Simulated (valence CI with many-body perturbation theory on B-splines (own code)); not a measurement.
**Basis-set convergence for Pa²⁷⁺**

Computed by relativistic CI+MBPT: four valence electrons over a frozen Dirac-Fock core [Kr] 4d10 4f14, a basis of 9 s, 9 p, 8 d, 6 f, 3 g, 1 h functions for each j, with the one-electron correlation potential Σ1, the two-electron term Σ2, the three-electron term Σ3, Breit, model QED; selected CI, second order for the rest, scaled by the run's own slope (own B-spline code, finite nucleus).

The last digits are not significant, and no measured levels were compared; by estimate large intervals hold to a few tenths of a per cent, small ones and those within an open d or f shell to about a per cent. The list stops below the first excitations out of the core.

The reference run has the lowest level (5s^2 5p1/2^2) J=0 and an ionisation energy of 866.621 eV. Its largest variational space holds 12162 state functions.

Levels are named by their leading jj configuration (3d3/2^4 stands for four electrons in 3d with j = 3/2), which in mixed levels can hold well under half, so a name can repeat and another be missing.

Changed runs:
A. basis 6 s, 6 p, 5 d, 3 f, 1 g
B. basis 5 s, 5 p, 4 d, 2 f

Excitation energies of the reference run in cm⁻¹, and shifts in cm⁻¹:

```tsv
Level	Reference	A	B
(5s^2 5p1/2 5p3/2) J=1	494038	-129	-346
(5s^2 5p1/2 5p3/2) J=2	514499	-42	-8.7
(5s 5p1/2^2 5p3/2) J=2	1008900	-161	-315
(5s^2 5p3/2^2) J=2	1024700	-132	-237
(5s^2 5p3/2^2) J=0	1069190	-14	+170
(5s 5p1/2^2 5p3/2) J=1	1076230	-21	+128
Ionisation energy (eV)	866.621	-0.044	-0.118
```

Run times: 3 timed runs behind this needed 39 to 54 s of wall time each, on one thread of AMD EPYC 9R45 (Zen 5). The hosts were shared with other jobs.
